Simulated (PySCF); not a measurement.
The same groups moved round the core (thieno[3,2-b]thiophene methoxy+silyl). Gas-phase values, no solvent. One relaxed conformer stands for each flexible species; it need not be the lowest. Strings in code marks are SMILES.

The HOMO from two functionals at the same geometries (PBE0-D3(BJ)/def2-SVP), both in PySCF: PBE-D3(BJ)/def2-TZVP and B3LYP-D3(BJ)/def2-TZVP. B3LYP has the VWN-RPA correlation part, as in Gaussian. 

| species | B3LYP-D3(BJ)/def2-TZVP (eV) |
|---|---|
| `c1csc2c1sc([SiH3])c2OC` (C–O–C–C torsion 177°) | -5.71 |
| `COc1cc2sc([SiH3])cc2s1` (C–O–C–S torsion 0°) | -5.63 |
| `COc1cc2scc([SiH3])c2s1` (C–O–C–S torsion 0°) | -5.61 |
| `COc1csc2c([SiH3])csc12` (C–O–C–C torsion 0°) | -5.86 |
| `[SiH3]c1cc2c(c(OC)cs2)s1` (C–O–C–C torsion 0°) | -5.86 |
| `[SiH3]c1c2c(ccs2)sc1OC` (C–O–C–S torsion 1°) | -5.60 |

What does PBE-D3(BJ)/def2-TZVP give for each?


- `c1csc2c1sc([SiH3])c2OC` (C–O–C–C torsion 177°): -4.93
- `COc1cc2sc([SiH3])cc2s1` (C–O–C–S torsion 0°): -4.90
- `COc1cc2scc([SiH3])c2s1` (C–O–C–S torsion 0°): -4.87
- `COc1csc2c([SiH3])csc12` (C–O–C–C torsion 0°): -5.07
- `[SiH3]c1cc2c(c(OC)cs2)s1` (C–O–C–C torsion 0°): -5.07
- `[SiH3]c1c2c(ccs2)sc1OC` (C–O–C–S torsion 1°): -4.86
Over these rows, drawn at random from the members with no instability flagged (it was tested for open shells, ions and some series alone), PBE minus B3LYP-D3(BJ): mean +0.76 eV, from +0.73 eV to +0.79 eV.
